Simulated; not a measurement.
Species: Th20+. Configuration: [Xe] 4f14 5d2.

Method: scalar-relativistic Kohn-Sham, SCAN, spin-polarised, spherical densities, finite nucleus; open shells are filled with parallel spins first (spin-orbit coupling, left out, can overturn this in heavy ions); meta-GGA in the generalised Kohn-Sham scheme; Fermi nuclear charge, rms radius 5.7848 fm; computed with a radial shooting solver on a logarithmic mesh with Libxc functionals.

Energy parts (Ry):
total: -52594.2849
kinetic: 61286.6053
electron-nucleus: -130383.0097
Hartree: 17379.1499
exchange-correlation: -877.0303

Orbitals (lengths in bohr, moments of r in powers of bohr; <r^-3> diverges for s and p1/2; r(max) is where P^2 peaks):
| orbital | occ. | eigenvalue (Ry) | <r^-3> | r(max) |
|---|---|---|---|---|
| 1s up | 1 | -8119.371 | - | 0.008451 |
| 1s down | 1 | -8119.369 | - | 0.008451 |
| 2s up | 1 | -1534.391 | - | 0.04992 |
| 2s down | 1 | -1534.364 | - | 0.04992 |
| 2p up | 3 | -1289.769 | 43320 | 0.04242 |
| 2p down | 3 | -1289.741 | 43320 | 0.04242 |
| 3s up | 1 | -409.1311 | - | 0.1410 |
| 3s down | 1 | -409.1186 | - | 0.1410 |
| 3p up | 3 | -340.4965 | 10440 | 0.1432 |
| 3p down | 3 | -340.4804 | 10440 | 0.1432 |
| 3d up | 5 | -278.6958 | 1181 | 0.1172 |
| 3d down | 5 | -278.6677 | 1181 | 0.1172 |
| 4s up | 1 | -126.3198 | - | 0.3144 |
| 4s down | 1 | -126.2728 | - | 0.3145 |
| 4p up | 3 | -103.7008 | 2731 | 0.3345 |
| 4p down | 3 | -103.6558 | 2730 | 0.3346 |
| 4d up | 5 | -80.12610 | 282.1 | 0.3376 |
| 4d down | 5 | -80.06988 | 282.2 | 0.3377 |
| 4f up | 7 | -55.00518 | 62.79 | 0.2945 |
| 4f down | 7 | -54.94258 | 62.89 | 0.2945 |
| 5s up | 1 | -49.98924 | - | 0.6478 |
| 5s down | 1 | -49.71843 | - | 0.6466 |
| 5p up | 3 | -42.53262 | 722.1 | 0.7095 |
| 5p down | 3 | -42.23732 | 725.9 | 0.7092 |
| 5d up | 2 | -34.09615 | 70.53 | 0.7775 |

The highest occupied level is 5d up at -463.90 eV. The spin density at the nucleus is -22.91 e/bohr^3 (1s -1.91, 2s -2.74, 3s -0.25, 4s 15.33, 5s -33.34). The density falls to 0.001 e/bohr^3 at r = 1.75 bohr. The electron density at the nucleus is 5.725e+06 e/bohr^3 (large components only). Spin moment in Bohr magnetons: 2. Summed over all electrons, <r^2> = 11.40 bohr^2, which gives a Langevin (diamagnetic) susceptibility term of -9.03 x 10^-6 cm^3/mol.

Empty levels of this run are not shown, since the potential may be unsettled where no density lies.

The calculation behind this took 0.36 s (wall time) on one thread (processor not recorded).
